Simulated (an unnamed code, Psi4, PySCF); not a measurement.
C6H13, charge +1, singlet, geometry from GFN2-xTB (a state made from the parent by changing its charge). Base run: MP2/def2-SVP (PySCF).

Here is a job for PySCF.
```python
from pyscf import gto, scf, mp

mol = gto.M(
    atom='''
C    -2.94927901    0.26420603   -0.04407592
C    -1.71896567   -0.55657957   -0.41039254
C    -0.44462500   -0.04835749    0.00612175
C     0.72860557   -0.83729902    0.22493308
C     2.10030586   -0.22342099   -0.13200974
C     2.29487662    1.21418713    0.32233409
H    -3.15390196    0.16907799    1.01963996
H    -2.81384841    1.31732401   -0.27534581
H    -3.81794084   -0.09758623   -0.58543955
H    -1.84522700   -1.62507805   -0.20465902
H    -1.60809313   -0.50184246   -1.51500375
H    -0.36408382    1.02370447    0.17065270
H     0.72888414   -0.89740958    1.33245024
H     0.63450917   -1.86328353   -0.14143623
H     2.21079635   -0.28546585   -1.21649530
H     2.87125251   -0.85353746    0.31102804
H     1.66784948    1.90709255   -0.23283176
H     2.09655113    1.32644675    1.38563261
H     3.32774218    1.50414099    0.15034367
''',
    basis='def2-svp',
    charge=1,
    verbose=4,
)

mf = scf.RHF(mol)
mf.kernel()

pt = mp.MP2(mf)
pt.kernel()
print('E(MP2) = %.10f' % pt.e_tot)
```

The same geometry, method and basis name were run in the unnamed code and Psi4 and PySCF, at each program's defaults and at the settings that a row names. The base is PySCF at its defaults. Differences at the defaults can come from grids, fitting, cores and function types together.

```tsv
code and settings	ΔE vs base (mEh)	basis functions	E (Eh)	SCF cycles
PySCF, defaults (exact integrals, spherical functions, all electrons correlated)	0.000	149	-235.17296	10
Psi4, defaults (density fitting with its default set, spherical functions, all electrons correlated)	?	149	?	12
unnamed code, defaults (factorised integrals, spherical functions, frozen core)	18.889	149	-235.15407	-
PySCF, frozen core	18.885	149	-235.15408	10
Psi4, exact integrals, spherical functions, frozen core	18.885	149	-235.15408	12
unnamed code, high accuracy, frozen core	18.885	149	-235.15408	-
```

Problem. Some entries are withheld; supply them.

Solution. 
- Psi4, defaults (density fitting with its default set, spherical functions, all electrons correlated), ΔE vs base (mEh): 0.619
- Psi4, defaults (density fitting with its default set, spherical functions, all electrons correlated), E (Eh): -235.17234
